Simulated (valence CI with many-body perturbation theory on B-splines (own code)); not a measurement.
Results of a calculation; reference values are marked as such.
# Ladder of approximations for No XL

Level of theory: valence CI with perturbative core correlation (CI+MBPT): three valence electrons over a frozen Dirac-Fock core [Kr] 4d10 4f14, radial functions for each j: 11 s, 11 p, 9 d, 7 f, 5 g, 2 h, 1 i, with the one-electron correlation potential Σ1 (screened to all orders), the two-electron term Σ2, the three-electron term Σ3, Breit, model QED; selected single and double excitations, second order for the rest (own B-spline code, finite nucleus).

The last digits are not significant, and no measured levels were compared; by estimate large intervals hold to a few tenths of a per cent, small ones and those within an open d or f shell to about a per cent. The list stops below the first excitations out of the core.

Each rung adds one term. CI alone is the Dirac-Coulomb CI over the frozen core; QED comes last and gives the full result, which names the levels. Energies are above (5s^2 5p1/2) J=1/2 on the same rung, in cm⁻¹.

Levels are named by their leading jj configuration (3d3/2^4 stands for four electrons in 3d with j = 3/2), which in mixed levels can hold well under half, so a name can repeat and another be missing. Letters in brackets count levels of one name in rising energy.

```tsv
Level	CI alone
(5s 5p1/2^2) J=1/2	722314
(5s^2 5p3/2) J=3/2	1169290
(5s 5p1/2 5p3/2) J=3/2 [a]	1801810
(5s 5p1/2 5p3/2) J=5/2	1858430
(5s 5p1/2 5p3/2) J=3/2 [b]	1930880
(5s 5p1/2 5p3/2) J=1/2	1940580
```

(1) What do these energies become with core correlation, Breit and QED?

(2) How does the ionisation energy move along the ladder, and which term matters most?

## Answers

(1) (5s 5p1/2^2) J=1/2 721347 (-967); (5s^2 5p3/2) J=3/2 1166840 (-2458); (5s 5p1/2 5p3/2) J=3/2 [a] 1804740 (+2930); (5s 5p1/2 5p3/2) J=5/2 1857380 (-1048); (5s 5p1/2 5p3/2) J=3/2 [b] 1923200 (-7676); (5s 5p1/2 5p3/2) J=1/2 1928950 (-11628).

(2) CI alone 1566.5, + Σ1 1569.8, + Σ2 1570.3, + Σ3 1570.3, + Breit 1567.5, + QED 1567.3 eV. The largest step is Σ1, 3.3 eV. NIST lists 1550 ± 80 eV (theoretical).

Timing: the run behind this took 74 s of wall time on one thread of Arm Neoverse V2. The host was shared, so the time is rough.
